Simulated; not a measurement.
Ce4+, 54 electrons, occupied as [Kr] 4d9 5s2 5p6 4f1 (not the ground configuration).

Calculated with a radial shooting solver on a logarithmic mesh with Libxc functionals: Dirac Kohn-Sham, LDA (Slater exchange, Perdew-Wang correlation), spin-unpolarised, spherical densities, point nucleus; open shells are shared between the two j in proportion to 2j + 1.

Energy parts (hartree):
| part | energy |
|---|---|
| total | -8851.9193 |
| kinetic | 9496.1116 |
| electron-nucleus | -21476.4210 |
| Hartree | 3330.0367 |
| exchange-correlation | -201.6466 |

Orbitals (lengths in bohr, moments of r in powers of bohr):
| orbital | occ. | eigenvalue (hartree) | <r> | <1/r> | small-component weight |
|---|---|---|---|---|---|
| 1s1/2 | 2 | -1479.001 | 0.02459 | 63.30 | 4.60e-02 |
| 2s1/2 | 2 | -238.3460 | 0.1048 | 14.92 | 9.99e-03 |
| 2p1/2 | 2 | -225.2331 | 0.08798 | 14.91 | 1.00e-02 |
| 2p3/2 | 4 | -208.8418 | 0.09418 | 13.51 | 9.44e-03 |
| 3s1/2 | 2 | -52.73914 | 0.2786 | 5.383 | 3.06e-03 |
| 3p1/2 | 2 | -47.17836 | 0.2682 | 5.300 | 3.01e-03 |
| 3p3/2 | 4 | -43.95583 | 0.2804 | 4.949 | 2.84e-03 |
| 3d3/2 | 4 | -34.20504 | 0.2513 | 4.818 | 2.72e-03 |
| 3d5/2 | 6 | -33.51180 | 0.2551 | 4.729 | 2.67e-03 |
| 4s1/2 | 2 | -12.02274 | 0.6346 | 2.248 | 9.60e-04 |
| 4p1/2 | 2 | -9.94927 | 0.6522 | 2.147 | 8.95e-04 |
| 4p3/2 | 4 | -9.24196 | 0.6791 | 2.031 | 8.40e-04 |
| 4d3/2 | 3.6 | -5.82400 | 0.7289 | 1.822 | 7.00e-04 |
| 4d5/2 | 5.4 | -5.69827 | 0.7381 | 1.794 | 6.86e-04 |
| 5s1/2 | 2 | -2.92623 | 1.451 | 0.9234 | 2.38e-04 |
| 5p1/2 | 2 | -2.31425 | 1.588 | 0.8349 | 2.00e-04 |
| 5p3/2 | 4 | -2.19125 | 1.653 | 0.7960 | 1.86e-04 |
| 4f5/2 | 0.428571 | -1.81464 | 0.9441 | 1.338 | 4.02e-04 |
| 4f7/2 | 0.571429 | -1.79960 | 0.9503 | 1.329 | 3.98e-04 |
| 5d3/2 | 0 | -1.32438 | 2.087 | 0.6188 | 1.19e-04 |
| 5d5/2 | 0 | -1.30868 | 2.110 | 0.6113 | 1.16e-04 |
| 6s1/2 | 0 | -1.08542 | 3.047 | 0.4298 | 7.02e-05 |

The highest occupied level is 4f7/2 at -48.970 eV. Summed over all electrons, <r^2> = 34.91 bohr^2, which gives a Langevin (diamagnetic) susceptibility term of -27.6 x 10^-6 cm^3/mol.

Timing: the calculation behind this took 0.2 s on one thread (processor not recorded).
